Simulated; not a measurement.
Values are calculated unless marked as measured or tabulated.
Valence configurations of Th II (all share [Rn]). Code: a radial shooting solver on a logarithmic mesh with Libxc functionals. Model: scalar-relativistic Kohn-Sham, PBE, spin-polarised, spherical densities, point nucleus; open shells are filled with parallel spins first (spin-orbit coupling, left out, can overturn this in heavy ions). Energies are relative to 6d1 7s2; eigenvalues in eV for spin up.

valence          E (eV)  moment (Bohr magnetons)   e(5f)    e(6d)   e(7p)    e(7s)
6d1 7s2           0.000                        1       -   -9.774       -  -10.288
6d2 7s1          -0.324                        3       -   -9.238       -  -10.019
6d1.5 7s1.5      -0.062                        2       -   -9.522       -  -10.178
5f1 7s2          -0.699                        1  -8.462        -       -   -9.596
6d1 7p2           7.815                        3       -  -11.688  -7.526        -
7s2 7p1           4.008                        1       -        -  -7.181  -11.638
6d0.5 7s2 7p0.5   1.944                        1       -  -10.622  -6.613  -10.985
6d1 7s1 7p1       3.389                        3       -  -10.917  -6.935  -11.374
6d3               0.520                        3       -   -8.410       -        -
5f2 6d1           2.728                        3  -4.369   -6.643       -        -

NIST lists [Rn] 6d1 7s2 as the ground configuration; this level of theory puts 5f1 7s2 lower, by 0.699 eV. The energies are those of spherical high-spin densities, not of single terms.

Run times: 10 timed runs behind this took 0.48 to 0.67 s of wall time each (median 0.55 s), on one thread (processor not recorded).
